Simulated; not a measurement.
Species: Cm89+. Configuration: [He] 2s2 2p3 (the NIST ground configuration). All-electron calculation, Dirac Kohn-Sham, relativistic LDA (MacDonald-Vosko exchange, VWN5 correlation), spin-unpolarised, spherical densities, finite nucleus; open shells fill j = l - 1/2 first; Fermi nuclear charge, rms radius 5.8153 fm. Program: a radial shooting solver on a logarithmic mesh with Libxc functionals.

Normalised radial functions P(r) = r R(r) (large component), r in bohr:

```
   r/bohr * 1s1/2, o 2p1/2 (the largest magnitude, 7.15, reaches the edge; | marks zero, & curves that meet)
0.0009127 | o                    *
 0.001005 | o                     *
 0.001097 | o                      *
 0.001208 | o                        *
 0.001329 | o                          *
 0.001452 |  o                          *
 0.001598 |  o                            *
 0.001745 |  o                             *
 0.001921 |  o                               *
 0.002114 |   o                                *
 0.002309 |   o                                  *
 0.002541 |    o                                   *
 0.002797 |    o                                    *
 0.003055 |    o                                      *
 0.003362 |     o                                       *
 0.003701 |      o                                        *
 0.004042 |      o                                         *
 0.004449 |       o                                          *
 0.004897 |        o                                          *
 0.005348 |        o                                           *
 0.005886 |         o                                           *
 0.006479 |           o                                          *
 0.007075 |            o                                         *
 0.007788 |             o                                        *
 0.008573 |              o                                       *
 0.009362 |                o                                    *
  0.01031 |                 o                                  *
  0.01125 |                   o                               *
  0.01239 |                    o                            *
  0.01363 |                      o                       *
  0.01489 |                        o                   *
  0.01639 |                         o               *
  0.01804 |                           o         *
   0.0197 |                             o    *
  0.02169 |                              &
  0.02387 |                          *    o
  0.02607 |                      *         o
  0.02869 |                  *              o
  0.03158 |               *                 o
  0.03449 |            *                    o
  0.03796 |         *                       o
  0.04179 |      *                         o
  0.04563 |    *                         o
  0.05023 |   *                        o
  0.05529 |  *                      o
  0.06038 | *                     o
  0.06646 |*                   o
  0.07258 |*                o
  0.07989 *             o
  0.08794 *          o
  0.09603 *        o
   0.1057 *     o
   0.1164 *   o
   0.1271 *  o
   0.1399 * o
    0.154 *o
   0.1681 *o
   0.1851 &
```

1s1/2: eigenvalue -138571 eV, 0 radial nodes, <r> = 0.0129 bohr, 90 % of the charge inside 0.0239 bohr. 2p1/2: eigenvalue -33832 eV, 0 radial nodes, <r> = 0.0416 bohr, 90 % of the charge inside 0.0705 bohr.

Timing: the calculation behind this needed 0.04 s of wall time on one thread (processor not recorded).
